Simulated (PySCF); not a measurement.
One of the candidates below gave these computed data.

All candidates are C5H4F2O2.

| technique | computed result |
| --- | --- |
| Rotational structure | rotational constants A, B, C: 4.772, 0.982, 0.883 GHz [GFN2-xTB] |
| Dipole | 2.87 D [CAM-B3LYP/def2-SVPD] |
| 1H NMR | chemical shifts (computed TMS as zero) by class: 7.30 (1 H), 7.06 (1 H), 6.74 (1 H), 5.90 (1 H) ppm [GIAO PBE0/pcSseg-1] |
| 13C NMR | chemical shifts (computed TMS as zero) by class: 162.1 (1 C), 137.9 (1 C), 121.3 (1 C), 119.2 (1 C), 93.1 (1 C) ppm [GIAO PBE0/pcSseg-1] |
| Polarisability | 65.1 au [CAM-B3LYP/def2-SVPD] |
| Triplet | lowest triplet excitation (Tamm–Dancoff): 3.93 eV [TDA CAM-B3LYP/def2-SVPD] |
| UV, first state | lowest singlet excitation: 6.06 eV (205 nm, f = 0.186) [TDDFT CAM-B3LYP/def2-SVPD] |
| NMR, other nuclei | isotropic shieldings of nuclei other than C and H, by class: 59 (1 O), 166 (1 O), 271 (2 F) ppm [GIAO PBE0/pcSseg-1] |

The electronic properties come from PySCF, for the isolated species, density fitting. Levels stand in brackets. One conformer (not necessarily the lowest) at the GFN2-xTB geometry, without solvent, vibrations or thermal averaging. NMR values are class means; diastereotopic atoms form classes of their own.

Question: Which candidate is it?
A. `FC(F)Oc1ccco1`
B. `CC1=C(C=O)OC1(F)F`
C. `O=C(F)[C@H]1C[C@H]1C(=O)F`

Answer: A. It is `FC(F)Oc1ccco1`. Numbering: `[F:1][CH:2]([F:3])[O:4][c:5]1[cH:6][cH:7][cH:8][o:9]1`. Its formula, C5H4F2O2, gives 3 degrees of unsaturation: 1 ring and 2 π bonds in the structure found (Kekulé form). 5 carbons fall into 5 classes; from least to most shielded: aromatic carbon bearing oxygen [C5] (162.1 ppm), aromatic CH next to a ring oxygen [C8] (137.9 ppm), CHF2 carbon [C2] (121.3 ppm), aromatic CH carbon [C7] (119.2 ppm), aromatic CH carbon [C6] (93.1 ppm). Hydrogen classes from least to most shielded: 1 H on a CHF2 carbon, C2 (7.30 ppm), 1 H on an aromatic CH next to a ring oxygen, C8 (7.06 ppm), 1 H on an aromatic CH carbon, C7 (6.74 ppm), 1 H on an aromatic CH carbon, C6 (5.90 ppm). The other shieldings belong to: 59 ppm, furan-type oxygen [O9]; 166 ppm, aryl ether oxygen [O4]; 271 ppm, fluorine of a CF2 group [F1/F3]. The optimised geometry has point group C1 and is an asymmetric top.

The others, at the same levels:
- `CC1=C(C=O)OC1(F)F` fails: its computed 13C shifts are 187.6 (1 C), 164.9 (1 C), 143.8 (1 C), 128.2 (1 C), 11.1 (1 C) ppm, 1H shifts are 9.84 (1 H), 2.31 (3 H) ppm and rotational constant A is 2.962 GHz (against 4.772 GHz).
- `O=C(F)[C@H]1C[C@H]1C(=O)F` fails: it has 3 carbon classes against 5; its computed 13C shifts are 166.7 (2 C), 24.0 (2 C), 17.9 (1 C) ppm, 1H shifts are 2.33 (2 H), 1.93 (1 H), 1.55 (1 H) ppm and lowest singlet excitation is 5.79 eV (214 nm, f = 0.000) (against 6.06 eV).

Each candidate is one conformer, not necessarily the lowest. Dipoles, sizes and rotational constants follow the conformer. The torsions of the flexible species, by atom-mapped SMILES:
- `[F:1][CH:2]([F:3])[O:4][c:5]1[cH:6][cH:7][cH:8][o:9]1`: F1–C2–O4–C5 -81°, C2–O4–C5–C6 180°
- `[CH3:1][C:2]1=[C:3]([CH:4]=[O:5])[O:6][C:7]1([F:8])[F:9]`: C2–C3–C4–O5 0°
- `[O:1]=[C:2]([F:3])[C@H:4]1[CH2:5][C@H:6]1[C:7](=[O:8])[F:9]`: O1–C2–C4–C5 -17°, C5–C6–C7–O8 10°

Wall-clock times with 13 atoms in the input: PBE0/pcSseg-1 NMR shielding (3 runs), 22 to 87 s each; TDDFT CAM-B3LYP/def2-SVPD (2 runs), 39 s to 2.4 min each. They ran on one thread of Arm Neoverse V2 (where recorded). This isn't a like-for-like benchmark. Some hosts were shared with other jobs.
